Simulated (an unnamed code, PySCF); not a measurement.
Molecule: TlCl (charge 0, triplet). 
Geometry from a B3LYP-D3(BJ)/def2-TZVP (unnamed code) optimisation:
```
Tl
Cl 1 2.5962
```
Charge 0, spin multiplicity 3.

Total electronic energies in hartree. Cores are frozen in MP2, double hybrids, RPA and coupled cluster. Open shells: UHF or UKS. Spin-orbit coupling is left out. Frozen are the shells of the preceding noble gas and the d and f shells that filled before the atom's block. Past Kr the def2 sets carry scalar-relativistic core potentials. CBS(X,Y): correlation extrapolated as X^-3; Hartree-Fock from the larger set.

```
level                                        program  energy (Eh)
------------------------------------  --------------  -----------
HF/def2-SVP                                  unnamed   -630.82151
BP86/def2-TZVPD                                PySCF   -632.85544
TPSS/def2-TZVPD                                PySCF   -632.63568
TPSS-D3(BJ)/def2-TZVPD                 PySCF + dftd3   -632.63748
r2SCAN/def2-TZVPD                            unnamed   -632.71080
PBE0/def2-QZVPP                              unnamed   -632.52210
HSE06/def2-TZVPD                             unnamed   -632.49999
LC-wPBE-D3(BJ)/def2-TZVPD            unnamed + dftd3   -632.55463
MP2/def2-TZVPPD                              unnamed   -631.19034
RI-MP2/def2-QZVPPD                           unnamed   -631.22324
RI-MP2/CBS(def2-TZVPP,def2-QZVPP)            unnamed    -631.2384
CCSD/def2-TZVPPD                             unnamed   -631.21771
CCSD(T)/def2-SVP                             unnamed   -630.99437
CCSD(T)/CBS(def2-TZVPP,def2-QZVPP)           unnamed    -631.2762
CCSD(T)/CBS(def2-TZVPPD,def2-QZVPPD)         unnamed    -631.2753
```

Totals of different functionals don't rank their quality; only differences between species are comparable.
